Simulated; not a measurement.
`[OH][AlH][CH2][SeH]` + `C[O][AlH2]` → `C[O][AlH][SeH]` + `[CH3][AlH][OH]`  (formal exchange of groups at the Se–C bond)

Program: an electronic-structure code. Geometries: PBE0-D4/def2-TZVP. ΔE: electronic, gas phase. CCSD(T)/CBS adds triple-zeta CCSD(T) − MP2 to the extrapolated MP2 energy (def2 sets, frozen cores). Functionals use def2-TZVPP. B3LYP here is the variant with VWN-RPA as its local correlation; programs differ in this. For Se outer-core shells are correlated without core-valence functions, which leaves a few kJ/mol of doubt a bond. Scalar relativity is left out up to krypton. Each species was taken in one conformer, which may not be the lowest. Close contacts that the SMILES don't draw, and that count in the energies: Se···Al 2.72 Å in `[OH][AlH][CH2][SeH]`.

```tsv
level	ΔE (kcal/mol)	difference from CCSD(T)/CBS
r2SCAN-D4	-39.3	-0.3
B3LYP-D4	-38.8	0.2
ωB97X-V	-38.6	0.4
ωB97M-V	-38.8	0.2
B2PLYP	-39.4	-0.4
r2SCAN	-39.3	-0.3
B3LYP	-39.7	-0.7
HF/def2-TZVPP	-41.7	-2.7
MP2/def2-TZVPP	-38.9	0.1
SCS-MP2/def2-TZVPP	-38.2	0.8
CCSD/def2-TZVPP	-38.9	0.1
CCSD(T)/def2-TZVPP	-38.2	0.8
HF/def2-QZVPP	-41.6	-2.6
SCS-MP2/def2-QZVPP	-38.6	0.4
HF/CBS(def2)	-41.6	-2.6
MP2/CBS(def2)	-39.7	-0.7
CCSD(T)/CBS	-39.0	0
```

Largest T1 diagnostic among the species: 0.012.

The D4 term adds +0.8 kcal/mol with B3LYP and +0.4 kcal/mol with PBE0; it sums over pairs of atoms, weighted by their polarisabilities, and B3LYP, whose exchange is more repulsive, gets the larger term. In def2-TZVPP, CCSD(T) changes the Hartree–Fock value by +3.5 kcal/mol (the triples alone add +0.7 kcal/mol) and MP2 changes it by +2.8 kcal/mol.

CCSD(T)/CBS has its own doubt, a few kJ/mol and more with outer-core shells, so smaller differences from it don't rank the levels.

Wall-clock times of runs on species here (8 to 9 atoms): PBE0-D4/def2-TZVPP single point (4 runs), 0.9 to 3.4 s each; r2SCAN-D4/def2-TZVPP single point (4 runs), 1.6 to 6.5 s each; B97M-V/def2-TZVPP single point (3 runs), 3.3 to 10 s each; wB97M-V/def2-TZVPP single point (4 runs), 3.4 to 15 s each; PBE0-D4/def2-TZVP relaxation (4 runs), 7 to 23 s each; PBE0-D4/def2-TZVP vibrational analysis (3 runs), 27 s to 2 min each. They ran on 2 to 4 threads of Arm Neoverse V1 or Arm Neoverse V2 (where recorded). Some hosts were shared with other jobs. The program was a development build.
